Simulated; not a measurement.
CH6BrGaSi (`C[SiH2][GaH][Br]`) from Hartree–Fock to CCSD(T)

```xyz
10

C     1.5282    0.0272    0.2850
Si    0.0500    0.5064   -0.7595
Ga   -1.9924   -0.3783    0.1551
Br   -1.6832   -1.6217    2.0868
H     1.6215   -1.0590    0.3423
H     2.4497    0.4334   -0.1377
H     1.4173    0.4047    1.3033
H    -0.0851    1.9892   -0.8499
H     0.1915   -0.0023   -2.1547
H    -3.4976   -0.2994   -0.2707
```

Charge 0, multiplicity 1. Correlated methods include outer-core shells of Br, Ga, which these sets cover unevenly. Scalar relativity is left out up to krypton. Geometry: relaxed with PBE0-D4/def2-TZVP. It is one conformer, not always the lowest. Frozen core, restricted reference, the Gaussian-basis code of the program.

```json
{"basis": "def2-SVP", "HF (Eh)": "?", "MP2 corr.": "-0.68613", "CCSD corr.": "-0.72034", "(T)": "-0.02014", "CCSD(T) total": "?"}
{"basis": "def2-TZVPP", "HF (Eh)": "?", "MP2 corr.": "-0.80353", "CCSD corr.": "?", "(T)": "?", "CCSD(T) total": "?"}
{"basis": "def2-QZVPP", "HF (Eh)": "-4826.15514", "MP2 corr.": "-1.38968", "CCSD corr.": "–", "(T)": "–", "CCSD(T) total": "–"}
```

Q: Fill in the withheld values. (Best estimate.)

A: the program gave: def2-SVP HF (Eh): -4825.34353; def2-SVP CCSD(T) total: -4826.08401; def2-TZVPP HF (Eh): -4826.05499; def2-TZVPP CCSD corr.: -0.84249; def2-TZVPP (T): -0.03158; def2-TZVPP CCSD(T) total: -4826.92906.

Wall-clock times of runs on this molecule (10 atoms): PBE0-D4/def2-SVP single point, 1.7 s; PBE0-D4/def2-TZVPP single point, 3.9 s; PBE0-D4/def2-QZVPP single point, 12 s; MP2/def2-QZVPP single point, 24 s; PBE0-D4/def2-TZVP vibrational analysis, 3.1 min; CCSD(T)/def2-TZVPP single point, 3.4 min. They ran on 4 threads of AMD EPYC 7B13. The hosts were shared, so the times are rough. The program was a development build.
